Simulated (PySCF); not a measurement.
neopentane (C5H12), singlet, geometry from GFN2-xTB. Base run: PySCF with MP2/6-31G.

The PySCF input:
```python
from pyscf import gto, scf, mp

mol = gto.M(
    atom='''
C    -0.342155   -0.440932    1.424642
C     0.000000   -0.000000    0.000000
C     0.140297    1.523020   -0.042687
C    -1.116514   -0.436182   -0.950914
C     1.318372   -0.645907   -0.431040
H    -1.277917    0.008553    1.749940
H    -0.446243   -1.522623    1.475778
H     0.441015   -0.139505    2.116951
H     0.383913    1.856752   -1.049057
H    -0.788353    2.001456    0.260981
H     0.930579    1.853398    0.627991
H    -2.063690    0.013373   -0.660635
H    -1.232017   -1.517803   -0.934797
H    -0.891425   -0.131331   -1.970672
H     1.238762   -1.730619   -0.407259
H     2.126021   -0.347501    0.233913
H     1.579354   -0.344148   -1.443135
''',
    basis='6-31g',
    charge=0,
    spin=0,
    verbose=4,
)

mf = scf.RHF(mol)
mf.kernel()

pt = mp.MP2(mf)
pt.kernel()
print('E(MP2) = %.10f' % pt.e_tot)
mf.analyze()
```

The base run was repeated with changes; each row names its change, and settings that it needs were set with it.

```json
[
 {"change": "base", "ΔE vs base (eV)": "0.00", "SCF-reference <S^2>": "0.000", "SCF cycles": "8", "outcome": "converged"},
 {"change": "charge = -1; multiplicity = 2", "ΔE vs base (eV)": "4.76", "SCF-reference <S^2>": "0.753", "SCF cycles": "10", "outcome": "converged"},
 {"change": "charge = 2; multiplicity = 1", "ΔE vs base (eV)": "28.70", "SCF-reference <S^2>": "0.000", "SCF cycles": "30", "outcome": "converged"},
 {"change": "reference = unrestricted", "ΔE vs base (eV)": "0.00", "SCF-reference <S^2>": "0.000", "SCF cycles": "10", "outcome": "converged"},
 {"change": "charge = 1; multiplicity = 4", "ΔE vs base (eV)": "22.27", "SCF-reference <S^2>": "3.771", "SCF cycles": "36", "outcome": "converged"},
 {"change": "charge = 0; multiplicity = 5", "ΔE vs base (eV)": "-", "SCF-reference <S^2>": "-", "SCF cycles": "50", "outcome": "not converged"},
 {"change": "charge = 0; multiplicity = 3", "ΔE vs base (eV)": "10.58", "SCF-reference <S^2>": "2.010", "SCF cycles": "26", "outcome": "converged"},
 {"change": "charge = 1; multiplicity = 2", "ΔE vs base (eV)": "11.04", "SCF-reference <S^2>": "0.763", "SCF cycles": "29", "outcome": "converged"}
]
```

Open shells are given as the SCF converged; they aren't shown to be the lowest states, and a large step between rows can be another state.

All states are at the same geometry, so the differences are vertical. Another spin state of an ion may lie lower. Anions depend strongly on diffuse functions, and one that lies above the neutral species isn't bound at this level. A row whose <S^2> is well above S(S+1) is a mixture of spin states.
